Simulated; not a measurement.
Computed with an electronic-structure code on PBE0-D4/def2-TZVP structures; ΔE is electronic, products minus reactants. CCSD(T)/CBS is the MP2 limit (def2-TZVPP, def2-QZVPP) plus CCSD(T) − MP2 in def2-TZVPP, frozen cores. DFT in def2-TZVPP. HSE06 is defined as in plane-wave codes. For Ti outer-core shells are correlated without core-valence functions, which leaves a few kJ/mol of doubt a bond. Scalar relativity is left out up to krypton. One conformer a species, not always the lowest.

Consider the redistribution: `[NH2][Ti]([Cl])([Cl])[Cl]` + `[NH2][AlH][CH2][SiH3]` → `[NH2][Ti]([NH2])([Cl])[Cl]` + `[SiH3][CH2][AlH][Cl]`.

```csv
level,ΔE (kcal/mol),difference from CCSD(T)/CBS
r2SCAN-D4,1.8,1.7
PBE0-D4,0.6,0.5
BHLYP-D4,0.4,0.3
CAM-B3LYP-D4,0.6,0.5
ωB97X-V,-0.3,-0.4
ωB97M-V,0.1,0.0
PBE-QIDH,1.0,0.9
PBE,1.4,1.3
revPBE,0.9,0.8
BLYP,1.8,1.7
r2SCAN0,0.8,0.7
HSE06,0.5,0.4
LC-ωPBE,-0.8,-0.9
CCSD/def2-SVP,-2.2,-2.3
HF/def2-TZVPP,-1.7,-1.8
HF/def2-QZVPP,-1.3,-1.4
CCSD(T)/CBS,0.1,0
```

Largest T1 diagnostic among the species: 0.025, so the coupled-cluster value is less sure than usual.

In def2-TZVPP, CCSD(T) changes the Hartree–Fock value by +2.3 kcal/mol (the triples alone add +1.1 kcal/mol) and MP2 changes it by +3.8 kcal/mol. Leaving LDA and LC-ωPBE aside and taking each functional with its dispersion term where it has one, the values, not all of them listed here, spread over 2.9 kcal/mol, from ωB97X-V to B97M-V. LDA lies +1.1 kcal/mol from PBE without D4.

CCSD(T)/CBS has its own doubt, a few kJ/mol and more with outer-core shells, so smaller differences from it don't rank the levels.

Wall times of runs on species here (7 to 12 atoms): LC-wPBE/def2-TZVPP single point (3 runs), 3.5 to 7 s each; CCSD(T)/def2-SVP single point (4 runs), 4.8 to 9.5 s each; wB97M-V/def2-TZVPP single point (4 runs), 10 to 27 s each; CCSD(T)/def2-TZVPP single point (4 runs), 81 s to 6.2 min each. They ran on 2 to 4 threads of various AMD EPYC, Arm Neoverse and Intel Xeon processors (where recorded). Some hosts were shared with other jobs. The program was a development build.
